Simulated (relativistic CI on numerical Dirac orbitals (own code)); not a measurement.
Lv53+: q coefficients and field-shift factors

Calculated at this level of theory: Dirac-Coulomb-Breit CI, orbitals from a KLI potential per configuration, derivatives by finite differences, unscaled Slater integrals, QED left out (own radial code, finite nucleus).

CI space (outside the closed core [Kr] 4d10 4f14): 5s2 5p, 5s2 5d, 5s 5p2, 5p3, 5s2 5f, 5s 5p 5d, 5s 5p 5f, 5p 5d2. Levels of other configurations are missing.

With x = (α/α₀)² − 1 an excitation energy changes as ω = ω₀ + qx; K = 2q/ω₀ is the relative enhancement. Terms are leading LS components, so labels can repeat. The field-shift factor is F = δν/δ⟨r²⟩ for the transition from the lowest level.

Lowest level 5s2 5p 2P°_1/2.

```csv
Level,ω₀ (cm⁻¹),q (cm⁻¹),F (GHz/fm²)
5s 5p2 4P_1/2,1007081,172900,-40100
5s2 5p 2P°_3/2,2828441,5.277e+06,-14300
5s 5p2 4P_3/2,3715956,5.436e+06,-54000
5s 5p2 2D_5/2,3790832,5.442e+06,-53900
5s 5p2 2D_3/2,3879385,5.395e+06,-52900
5s 5p2 2P_1/2,3887322,5.386e+06,-53500
5s2 5d 2D_3/2,4379675,5.356e+06,-14300
5s2 5d 2D_5/2,4836244,5.877e+06,-13800
5p3 2P°_3/2,4877189,5.612e+06,-92500
5s 5p 5d 4F°_3/2,5204322,5.554e+06,-54000
5s 5p 5d 4F°_5/2,5277063,5.568e+06,-53700
5s 5p 5d 4D°_1/2,5368352,5.523e+06,-53700
5s 5p 5d 2P°_3/2,5379599,5.509e+06,-54000
```

At this charge energies of transitions that change n are usually good to better than 1 %, and those within a shell (Δn = 0) to a few per cent.

(1) Which transition from the lowest level has the largest |K|?

Results:

(1) 5s2 5p 2P°_3/2 at 2828441 cm⁻¹, K = 3.73.
